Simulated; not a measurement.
Reactions of CH₄FNOSi, SMILES `N[Si]1(F)CO1`.

Calculated with an electronic-structure code (gas phase, PBE0-D4/def2-TZVP geometries, no zero-point term in ΔE). CCSD(T)/CBS is the MP2 limit (def2-TZVPP, def2-QZVPP) plus CCSD(T) − MP2 in def2-TZVPP, frozen cores. This one scheme is used for every species. DFT in def2-TZVPP. def2 core potentials past Kr. For Ge, I, Se outer-core shells are correlated without core-valence functions, which leaves a few kJ/mol of doubt a bond. Scalar relativity is left out up to krypton. One conformer a species, not always the lowest.

| reaction | PBE-D4 (eV) | MP2/CBS(def2) (eV) | HF/CBS(def2) (eV) |
| --- | --- | --- | --- |
| `N[Si]1(F)CO1` + `[SeH]C1CO1` → `F[Si]1([SeH])CO1` + `NC1CO1` | -0.10 | 0.04 | 0.10 |
| `N[Si]1(F)CO1` + `O[SiH](O)[GeH3]` → `F[Si]1([GeH3])CO1` + `N[SiH](O)O` | -0.14 | -0.13 | -0.09 |
| `N[Si]1(F)CO1` + `COC(O)(F)F` → `CO[Si]1(F)CO1` + `NC(O)(F)F` | -0.18 | -0.20 | -0.21 |
| `N[Si]1(F)CO1` + `COCI` → `N[Si]1(I)CO1` + `COCF` | 0.69 | 0.81 | 0.71 |
| `N[Si]1(F)CO1` + `[F][Ge][Cl]` → `F[Si]1(Cl)CO1` + `[NH2][Ge][F]` | 0.33 | 0.30 | 0.45 |

Task: Give the CCSD(T)/CBS values in the same order. (Best estimate.)

Result: The calculation gave: 0.03, -0.13, -0.19, 0.79, 0.32 eV.

Largest T1 diagnostic: 0.014, for `[NH2][Ge][F]`.

Wall times of runs on species here: CCSD(T)/def2-TZVPP single point (16 runs), 2 s to 5.6 min each. They ran on 2 to 4 threads of various AMD EPYC, Arm Neoverse and Intel Xeon processors (where recorded), plus one NVIDIA H100 GPU for one of the runs. Some shared hosts and GPUs; development build.
